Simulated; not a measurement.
A set of 12 reactions (hydrolysis), with CCSD(T)/CBS values in kJ/mol:

```csv
reaction,ΔE
`BC(O)CF` + H₂O → `BC(O)CO` + H–F,-14.2
`NCO[SiH2]F` + H₂O → `OCO[SiH2]F` + NH₃,13.0
`BN[SiH](O)F` + H₂O → `O[SiH](O)F` + `BN`,-54.0
`[NH2][Sc]([Cl])[O][SiH3]` + H₂O → `[NH2][Sc]([OH])[O][SiH3]` + HCl,51.7
`C[CH2][InH][O][SiH3]` + H₂O → `C[CH2][InH][OH]` + `O[SiH3]`,32.0
`BC(O)CF` + H₂O → `OC(O)CF` + BH₃,42.7
`FB[CH2][GaH][F]` + H₂O → `OCBF` + `[F][GaH2]`,131.2
`OC[O][GeH3]` + H₂O → `OCO` + `[OH][GeH3]`,-4.5
`CNC(O)(O)F` + H₂O → `OC(O)(O)F` + CH₃NH₂,22.8
`B[CH2][Al]([CH3])[SiH3]` + H₂O → `[CH3][Al]([OH])[SiH3]` + `BC`,-101.9
`[OH][Ge]([F])([F])[Cl]` + H₂O → `[OH][Ge]([OH])([F])[Cl]` + H–F,16.8
`O[SiH2][O][SnH3]` + H₂O → `[OH][SnH3]` + `O[SiH2]O`,26.0
```

Gas-phase electronic energies from the program, PBE0-D4/def2-TZVP geometries. CCSD(T)/CBS adds triple-zeta CCSD(T) − MP2 to the extrapolated MP2 energy (def2 sets, frozen cores). This one scheme is used for every species. Functionals use def2-TZVPP. B3LYP here is the variant with VWN-RPA as its local correlation; programs differ in this. def2 core potentials past Kr. For Ga, Ge, In, Sc, Sn outer-core shells are correlated without core-valence functions, which leaves a few kJ/mol of doubt a bond. Scalar relativity is left out up to krypton. Each species was taken in one conformer, which may not be the lowest. Close contacts that the SMILES don't draw, and that count in the energies: O···B 1.70 Å in `BC(O)CF`; O···B 1.68 Å in `BC(O)CO`.

Give the mean, mean absolute and largest difference (level minus CCSD(T)/CBS, kJ/mol) for: PBE-D4, r2SCAN-D4, B3LYP-D4, ωB97X-V, ωB97M-V, PBE, PBE0, MP2/def2-TZVPP, SCS-MP2/def2-TZVPP, CCSD(T)/def2-TZVPP, HF/def2-QZVPP, MP2/def2-QZVPP, SCS-MP2/def2-QZVPP, MP2/CBS(def2). (Best estimate.)

Computed: 
```json
{"level": "PBE-D4", "mean": "-2.1", "mean absolute": "5.8", "largest": "-13.4"}
{"level": "r2SCAN-D4", "mean": "-3.4", "mean absolute": "5.2", "largest": "-11.2"}
{"level": "B3LYP-D4", "mean": "-4.1", "mean absolute": "5.6", "largest": "-16.0"}
{"level": "ωB97X-V", "mean": "-5.2", "mean absolute": "6.8", "largest": "-19.7"}
{"level": "ωB97M-V", "mean": "-3.7", "mean absolute": "5.0", "largest": "-14.6"}
{"level": "PBE", "mean": "-4.7", "mean absolute": "7.9", "largest": "-16.5"}
{"level": "PBE0", "mean": "-4.2", "mean absolute": "5.9", "largest": "-14.1"}
{"level": "MP2/def2-TZVPP", "mean": "-0.6", "mean absolute": "2.1", "largest": "5.4"}
{"level": "SCS-MP2/def2-TZVPP", "mean": "-3.5", "mean absolute": "3.8", "largest": "-9.0"}
{"level": "CCSD(T)/def2-TZVPP", "mean": "-2.3", "mean absolute": "2.5", "largest": "-5.5"}
{"level": "HF/def2-QZVPP", "mean": "-10.8", "mean absolute": "16.8", "largest": "-49.9"}
{"level": "MP2/def2-QZVPP", "mean": "0.9", "mean absolute": "2.3", "largest": "8.1"}
{"level": "SCS-MP2/def2-QZVPP", "mean": "-2.0", "mean absolute": "2.5", "largest": "-8.0"}
{"level": "MP2/CBS(def2)", "mean": "1.8", "mean absolute": "2.9", "largest": "10.8"}
```

The largest T1 diagnostic in the set is 0.015, for `[NH2][Sc]([OH])[O][SiH3]` (customary mark 0.02).

CCSD(T)/CBS is a level of theory with its own doubt, and the functionals carry their triple-zeta basis error, so these figures describe this set and don't rank the functionals.

Wall times of runs on species here (2 to 15 atoms): PBE-D4/def2-TZVPP single point (35 runs), 0.2 to 5.5 s each on 2 to 4 threads, plus one NVIDIA H100 GPU for 2 of the runs; B3LYP-D4/def2-TZVPP single point (35 runs), 0.25 to 10 s each on 2 to 4 threads, plus one NVIDIA H100 GPU for 2 of the runs; B97M-V/def2-TZVPP single point (30 runs), 0.45 to 14 s each on 2 to 4 threads, plus one NVIDIA H100 GPU for 2 of the runs; CCSD(T)/def2-QZVPP single point (13 runs), 0.75 s to 1.9 min each on 2 to 4 threads, plus one NVIDIA H100 GPU for 5 of the runs; MP2/def2-QZVPP single point (22 runs), 4.1 to 32 s each on 2 to 4 threads, plus one NVIDIA H100 GPU for 3 of the runs; PBE0-D4/def2-TZVP vibrational analysis (30 runs), 0.8 s to 3.8 min each on 2 to 4 threads, plus one NVIDIA H100 GPU for 2 of the runs. They ran on various AMD EPYC, Arm Neoverse and Intel Xeon processors (where recorded). Some hosts and some GPUs were shared, and the program was a development build.
